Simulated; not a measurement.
C2H6NOSb, SMILES `N[CH2][SbH][CH]=O`, relaxed with RKS PBE-D4/def2-SVP from a rough embedded geometry. The force threshold is 0.03 eV/Å; the program also tests the step.

The species carries charge 0 and has multiplicity 1. Sb takes the def2 core potential.

Start:

```xyz
11

N     0.555   -0.616    1.565
C    -0.576    0.020    0.981
Sb    0.128    1.583   -0.296
C     0.773    0.279   -1.839
O    -0.085   -0.596   -2.229
H     1.079   -1.186    0.812
H     0.191   -1.405    2.202
H    -1.154    0.494    1.790
H    -1.182   -0.692    0.351
H    -1.437    1.852   -1.047
H     1.708    0.268   -2.291
```

Problem. How much energy does the relaxation release, and in how many steps? (Estimate.)

Solution. The calculation gave: 92.28 kJ/mol, in 21 steps, 2 of them rejected.

Problem. Which bonds change most? (An estimate is asked.)

Solution. The program gave: Sb3–C4 from 2.120 to 2.257 Å; C4–H11 from 1.039 to 1.135 Å; C2–Sb3 from 2.138 to 2.222 Å; C4–O5 from 1.286 to 1.212 Å.

Problem. Give the relaxed structure. (Estimate.)

Solution. Computed: 
```xyz
11

N     0.467   -0.771    1.425
C    -0.669    0.016    0.994
Sb    0.215    1.681   -0.182
C     0.811    0.184   -1.762
O     0.998   -0.994   -1.548
H     0.818   -1.327    0.634
H     0.214   -1.419    2.181
H    -1.184    0.476    1.862
H    -1.438   -0.490    0.363
H    -1.189    2.036   -1.160
H     0.956    0.608   -2.805
```
